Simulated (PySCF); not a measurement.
Computed beside measured shifts

System: 2-(cyclohex-1-en-1-yl)-1-phenylphosphindole 1-oxide (C20H19OP), SMILES O=[P@@]1(c2ccccc2)C(C2=CCCCC2)=Cc2ccccc21.

Atom-mapped SMILES (hydrogens are numbered by the atom that bears them): [O:1]=[P@@:2]1([c:3]2[cH:4][cH:5][cH:6][cH:7][cH:8]2)[C:9]([C:10]2=[CH:11][CH2:12][CH2:13][CH2:14][CH2:15]2)=[CH:16][c:17]2[cH:18][cH:19][cH:20][cH:21][c:22]21

Computed with GIAO PBE0/pcSseg-2, gas phase, PySCF SCF with an in-house response code, fitting set def2-universal-JFIT up to Ne and JKFIT beyond, grid level 2, non-relativistic, geometry: PBE0-D3(BJ)/def2-SVP.

One optimised conformer. Values are averaged over the atoms that symmetry or fast rotation interchanges, on this one geometry and without vibrational averaging. Shifts are the reference shielding less the shielding here, at the same level (13C, 1H against isolated TMS; 17O against isolated H2O; 31P against isolated H3PO4); nuclei without a reference have shieldings only.

(1) What shifts does this level give for P2, and how do they compare with measurement?

Results:

(1) 
```tsv
atom	nucleus	computed / ppm	measured / ppm	computed less measured	measured against	medium of the measurement
P2	31P	17.5	39.1	-21.6	85 % H3PO4	CDCl3
```

Computed 19F and 31P shifts carry an offset from the reference molecule (CFCl3 is hard for DFT, lone H3PO4 or PH3 isn't the 85 % acid), so differences between compounds are more accurate than the values.

Measured values: supporting information or article, doi 10.1039/d4qo00552j.

Timing: the PBE0/pcSseg-2 NMR shielding run behind this (41 atoms in its input) took 5.8 min of wall time on 4 threads of Arm Neoverse N1, with a peak memory of 4.6 GiB. The host was shared with other jobs, which can slow a run.
